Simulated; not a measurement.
All-electron atom: Bi15+ in [Xe] 4f14. Calculated with a radial shooting solver on a logarithmic mesh with Libxc functionals: Dirac Kohn-Sham, exchange-only PBE, spin-unpolarised, spherical densities, finite nucleus; Fermi nuclear charge, rms radius 5.5211 fm.

X-ray form factor f0, the Fourier transform of the density (f0(0) = 68):

sin(theta)/lambda (1/angstrom),f0 (electrons)
0.05,67.750
0.1,67.013
0.15,65.821
0.2,64.228
0.25,62.298
0.3,60.108
0.4,55.249
0.5,50.203
0.6,45.372
0.8,37.072
1,30.650
1.25,24.659
1.5,20.406
2,15.538

Timing: the run behind this took 0.12 s (wall time) on one thread (processor not recorded).
